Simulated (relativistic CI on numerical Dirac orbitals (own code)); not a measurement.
# Crystal-field levels of Mt⁴⁺, 6d5

Calculated by Dirac-Coulomb-Breit CI, separate exchange-only KLI orbitals for each configuration, model QED (radiative potential, 1s self-energy scaled to tabulated hydrogen-like ionisation energies), valence Slater integrals scaled by 0.65, one configuration in a parametric crystal field (own radial code).

Field parameters in Wybourne normalisation: D4h B²₀ = −7Ds, B⁴₀ = 21(Dq − Dt), B⁴₄ = 21√(5/14) Dq. The field is a parameter set, without covalency.

S is read from ⟨S²⟩ = S(S + 1).

Levels (cm⁻¹, degeneracy): 0 (2), 14494 (2), 14865 (2), 27930 (2), 32161 (2), 36696 (2), 38430 (2), 40621 (2), 41297 (2), 41731 (2), 42195 (2), 42753 (2).

Q: Which field gives this pattern?
A. D4h, 10Dq = 41700, Ds = 140, Dt = 500 cm⁻¹
B. D4h, 10Dq = 41700, Ds = 2180, Dt = 500 cm⁻¹
C. D4h, 10Dq = 41700, Ds = 950, Dt = 500 cm⁻¹
D. D4h, 10Dq = 41700, Ds = 550, Dt = 500 cm⁻¹

A: D. D4h, 10Dq = 41700, Ds = 550, Dt = 500 cm⁻¹, ground level with S = 0.68.
